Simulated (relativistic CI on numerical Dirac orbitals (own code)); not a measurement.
**Level scheme of Mc LVI**

These numbers are calculated, not measured: Dirac-Coulomb-Breit CI, separate exchange-only KLI orbitals for each configuration, model QED, unscaled Slater integrals (own radial code, finite nucleus).

Configurations in the expansion (outside the closed core [Ar] 3d10 4s2): 4p⁶4d¹⁰4f¹⁴, 4p⁶4d¹⁰4f¹³5s, 4p⁶4d¹⁰4f¹²5s², 4p⁶4d¹⁰4f¹³5p, 4p⁶4d¹⁰4f¹²5s5p, 4p⁶4d⁹4f¹⁴5s, 4p⁶4d⁹4f¹³5s², 4p⁶4d¹⁰4f¹³5d, 4p⁶4d¹⁰4f¹²5s5d, 4p⁶4d¹⁰4f¹²5p², 4p⁶4d⁹4f¹³5s5p, 4p⁶4d⁹4f¹⁴5p, 4p⁶4d¹⁰4f¹³5f, 4p⁶4d¹⁰4f¹²5p5d, 4p⁶4d⁸4f¹⁴5s², 4p⁶4d¹⁰4f¹³6s, 4p⁶4d¹⁰4f¹³5g, 4p⁶4d⁹4f¹³5s5d, 4p⁶4d⁹4f¹³5p², 4p⁵4d¹⁰4f¹³5s², 4p⁶4d¹⁰4f¹²5d², 4p⁶4d⁹4f¹⁴5d, 4p⁶4d¹⁰4f¹³6p, 4p⁶4d⁸4f¹⁴5s5p, 4p⁵4d¹⁰4f¹⁴5s, 4p⁶4d⁹4f¹³5p5d, 4p⁶4d¹⁰4f¹³6d, 4p⁵4d¹⁰4f¹³5s5p, 4p⁶4d⁹4f¹⁴5f, 4p⁶4d⁸4f¹⁴5s5d, 4p⁶4d¹⁰4f¹³6f, 4p⁶4d⁸4f¹⁴5p², 4p⁵4d⁹4f¹⁴5s², 4p⁶4d⁹4f¹³5d², 4p⁶4d⁹4f¹⁴6s, 4p⁶4d¹⁰4f¹³7s. Levels of other configurations are missing.

| No. | Configuration | Term | J | E (Ry) | % | Next component (%) | Lifetime (s) |
| --- | --- | --- | --- | --- | --- | --- | --- |
| 1 | 4p⁶4d¹⁰4f¹⁴ | ¹S | 0 | 0.0000 | 100 |  |  |
| 2 | 4p⁶4d¹⁰4f¹³5s | ³F° | 4 | 31.7588 | 100 |  |  |
| 3 | 4p⁶4d¹⁰4f¹³5s | ¹F° | 3 | 31.8594 | 54 | 46 ³F° |  |
| 4 | 4p⁶4d¹⁰4f¹³5s | ³F° | 2 | 34.9927 | 100 |  | 1.51e-06 |
| 5 | 4p⁶4d¹⁰4f¹³5s | ³F° | 3 | 35.0743 | 54 | 46 ¹F° | 1.44e-06 |
| 6 | 4p⁶4d¹⁰4f¹³5p | ³D | 3 | 40.6423 | 55 | 29 ³F | 1.07e-11 |
| 7 | 4p⁶4d¹⁰4f¹³5p | ³G | 4 | 40.7106 | 42 | 33 ¹G | 1.04e-11 |
| 8 | 4p⁶4d¹⁰4f¹³5p | ³G | 3 | 43.8833 | 74 | 19 ¹F | 1.06e-11 |
| 9 | 4p⁶4d¹⁰4f¹³5p | ³F | 2 | 44.0390 | 44 | 33 ¹D | 1.01e-11 |
| 10 | 4p⁶4d¹⁰4f¹²5s² | ³H | 6 | 64.4830 | 91 | 8 ¹I |  |
| 11 | 4p⁶4d¹⁰4f¹²5s² | ³F | 4 | 64.6388 | 60 | 36 ¹G | 4.18e-08 |
| 12 | 4p⁶4d¹⁰4f¹²5s² | ¹D | 2 | 65.2800 | 52 | 30 ³P | 1.35e-08 |
| 13 | 4p⁶4d¹⁰4f¹³5p | ¹D | 2 | 65.6927 | 54 | 42 ³D | 2.28e-13 |
| 14 | 4p⁶4d¹⁰4f¹³5p | ³G | 5 | 65.7162 | 100 |  | 1.89e-13 |
| 15 | 4p⁶4d¹⁰4f¹³5p | ¹F | 3 | 65.8692 | 42 | 40 ³D | 2.04e-13 |
| 16 | 4p⁶4d¹⁰4f¹³5p | ³F | 4 | 66.0716 | 72 | 24 ¹G | 1.84e-13 |
| 17 | 4p⁶4d¹⁰4f¹²5s² | ³P | 0 | 66.3311 | 54 | 46 ¹S |  |
| 18 | 4p⁶4d¹⁰4f¹²5s² | ³H | 5 | 67.6406 | 100 |  | 9.21e-07 |
| 19 | 4p⁶4d¹⁰4f¹²5s² | ¹G | 4 | 67.8499 | 39 | 37 ³F | 1.24e-07 |
| 20 | 4p⁶4d¹⁰4f¹²5s² | ³F | 3 | 67.9091 | 100 |  | 9.51e-08 |
| 21 | 4p⁶4d¹⁰4f¹²5s² | ³P | 2 | 68.4694 | 57 | 38 ³F | 1.08e-07 |
| 22 | 4p⁶4d¹⁰4f¹²5s² | ¹I | 6 | 68.5719 | 91 | 8 ³H |  |
| 23 | 4p⁶4d¹⁰4f¹³5p | ³D | 1 | 68.7680 | 100 |  | 2.09e-13 |
| 24 | 4p⁶4d¹⁰4f¹²5s² | ³P | 1 | 68.8503 | 100 |  | 2.69e-08 |
| 25 | 4p⁶4d¹⁰4f¹³5p | ³G | 4 | 69.0287 | 54 | 42 ¹G | 1.89e-13 |
| 26 | 4p⁶4d¹⁰4f¹³5p | ³F | 2 | 69.1260 | 53 | 34 ³D | 1.94e-13 |
| 27 | 4p⁶4d¹⁰4f¹³5p | ³F | 3 | 69.2731 | 49 | 25 ¹F | 1.87e-13 |
| 28 | 4p⁶4d¹⁰4f¹²5s² | ³H | 4 | 70.9851 | 71 | 25 ¹G | 2.03e-08 |
| 29 | 4p⁶4d¹⁰4f¹²5s² | ³F | 2 | 71.5195 | 45 | 42 ¹D | 3.72e-08 |
| 30 | 4p⁶4d¹⁰4f¹²5s5p | ⁵G° | 6 | 72.3685 | 37 | 20 ⁵H° | 6.79e-10 |
| 31 | 4p⁶4d¹⁰4f¹²5s5p | ³G° | 4 | 72.5403 | 22 | 20 ³F° | 1.37e-09 |
| 32 | 4p⁶4d⁹4f¹⁴5s | ³D | 3 | 72.7118 | 99 | 1 4p⁶4d¹⁰4f¹³5p ³D | 1.56e-13 |
| 33 | 4p⁶4d¹⁰4f¹²5s² | ¹S | 0 | 72.8304 | 54 | 46 ³P | 4.71e-07 |
| 34 | 4p⁶4d⁹4f¹⁴5s | ¹D | 2 | 72.9139 | 58 | 40 ³D | 1.45e-13 |
| 35 | 4p⁶4d¹⁰4f¹²5s5p | ³I° | 7 | 72.9857 | 46 | 26 ⁵H° | 2.26e-11 |
| 36 | 4p⁶4d¹⁰4f¹²5s5p | ³H° | 6 | 73.0460 | 28 | 23 ³I° | 2.35e-11 |
| 37 | 4p⁶4d¹⁰4f¹²5s5p | ³G° | 5 | 73.0564 | 41 | 22 ³H° | 2.25e-11 |
| 38 | 4p⁶4d¹⁰4f¹²5s5p | ³G° | 5 | 73.1541 | 39 | 16 ⁵F° | 2.26e-11 |
| 39 | 4p⁶4d¹⁰4f¹²5s5p | ³F° | 4 | 73.1893 | 26 | 21 ¹G° | 2.30e-11 |
| 40 | 4p⁶4d¹⁰4f¹²5s5p | ³D° | 2 | 73.1929 | 27 | 25 ³F° | 5.51e-09 |
| 41 | 4p⁶4d¹⁰4f¹²5s5p | ³D° | 3 | 73.1945 | 25 | 24 ³F° | 2.26e-11 |
| 42 | 4p⁶4d¹⁰4f¹²5s5p | ³D° | 1 | 73.8121 | 39 | 21 ³P° | 2.26e-11 |
| 43 | 4p⁶4d¹⁰4f¹²5s5p | ³D° | 3 | 73.8124 | 28 | 26 ³F° | 2.25e-11 |
| 44 | 4p⁶4d¹⁰4f¹²5s5p | ³F° | 2 | 73.8202 | 25 | 23 ¹D° | 2.26e-11 |
| 45 | 4p⁶4d¹⁰4f¹²5s5p | ³P° | 0 | 74.2465 | 63 | 32 ⁵D° | 9.68e-08 |
| 46 | 4p⁶4d¹⁰4f¹²5s5p | ³P° | 1 | 74.8649 | 41 | 18 ¹P° | 2.17e-11 |
| 47 | 4p⁶4d¹⁰4f¹²5s5p | ⁵I° | 5 | 75.5728 | 27 | 21 ⁵H° | 1.33e-09 |
| 48 | 4p⁶4d¹⁰4f¹²5s5p | ³G° | 4 | 75.7539 | 24 | 16 ³H° | 3.63e-10 |
| 49 | 4p⁶4d¹⁰4f¹²5s5p | ⁵G° | 3 | 75.8180 | 29 | 24 ⁵F° | 5.20e-10 |
| 50 | 4p⁶4d¹⁰4f¹²5s5p | ⁵I° | 6 | 76.1632 | 30 | 30 ³I° | 2.31e-11 |
| 51 | 4p⁶4d¹⁰4f¹²5s5p | ³H° | 5 | 76.2097 | 28 | 22 ³I° | 2.14e-11 |
| 52 | 4p⁶4d¹⁰4f¹²5s5p | ³G° | 4 | 76.2743 | 29 | 20 ³H° | 2.02e-11 |
| 53 | 4p⁶4d¹⁰4f¹²5s5p | ³D° | 2 | 76.2976 | 22 | 22 ⁵F° | 6.65e-11 |
| 54 | 4p⁶4d¹⁰4f¹²5s5p | ³G° | 5 | 76.4052 | 29 | 20 ³H° | 2.22e-11 |
| 55 | 4p⁶4d¹⁰4f¹²5s5p | ¹G° | 4 | 76.4196 | 21 | 21 ³F° | 2.07e-11 |
| 56 | 4p⁶4d¹⁰4f¹²5s5p | ³F° | 3 | 76.4629 | 27 | 27 ³G° | 2.24e-11 |
| 57 | 4p⁶4d¹⁰4f¹²5s5p | ⁵G° | 4 | 76.4829 | 29 | 25 ³G° | 2.17e-11 |
| 58 | 4p⁶4d¹⁰4f¹²5s5p | ³G° | 3 | 76.4981 | 26 | 19 ³F° | 1.83e-11 |
| 59 | 4p⁶4d¹⁰4f¹²5s5p | ³K° | 6 | 76.5296 | 38 | 31 ³I° | 5.33e-10 |
| 60 | 4p⁶4d¹⁰4f¹²5s5p | ³F° | 2 | 76.5986 | 29 | 24 ³D° | 2.97e-11 |
| 61 | 4p⁶4d¹⁰4f¹²5s5p | ⁵D° | 1 | 76.7104 | 42 | 27 ⁵P° | 1.42e-10 |
| 62 | 4p⁶4d¹⁰4f¹²5s5p | ³D° | 3 | 77.0425 | 29 | 20 ⁵D° | 2.03e-11 |
| 63 | 4p⁶4d¹⁰4f¹²5s5p | ³D° | 2 | 77.0476 | 24 | 14 ³P° | 1.77e-11 |
| 64 | 4p⁶4d¹⁰4f¹²5s5p | ³K° | 7 | 77.1031 | 37 | 30 ³I° | 2.22e-11 |
| 65 | 4p⁶4d¹⁰4f¹²5s5p | ³P° | 1 | 77.1053 | 33 | 21 ³D° | 2.48e-11 |
| 66 | 4p⁶4d¹⁰4f¹²5s5p | ³H° | 6 | 77.1409 | 38 | 28 ³K° | 2.25e-11 |
| 67 | 4p⁶4d¹⁰4f¹²5s5p | ³I° | 5 | 77.1943 | 35 | 29 ¹H° | 1.41e-11 |
| 68 | 4p⁶4d¹⁰4f¹²5s5p | ³P° | 0 | 77.4161 | 49 | 28 ⁵D° | 2.22e-11 |
| 69 | 4p⁶4d¹⁰4f¹²5s5p | ⁵D° | 2 | 77.4342 | 35 | 27 ³P° | 1.48e-11 |
| 70 | 4p⁶4d¹⁰4f¹²5s5p | ³D° | 1 | 77.4466 | 47 | 21 ⁵P° | 2.32e-11 |

Energies count from the lowest computed level; ° marks odd parity; lifetimes are radiative, by E1, M1, E2, M2 decay to levels of this space only; some are left blank where a channel outside the calculation adds to the decay or the decay crosses a small, uncertain gap.

The mean weight of the leading LS term, summed over parents, in these 70 levels is 49 %, and that of the leading jj configuration (from the same eigenvectors) 99 %, so jj coupling describes them better and the LS labels are nominal.

At this charge energies of transitions that change n are usually good to better than 1 %, and those within a shell (Δn = 0) to a few per cent.

LS names give the leading component of a level, which can be under half, so a name can repeat, a term be missing and a line seem to break the LS rules.

The run behind this took 7.5 s (wall time) on one thread (processor not recorded).
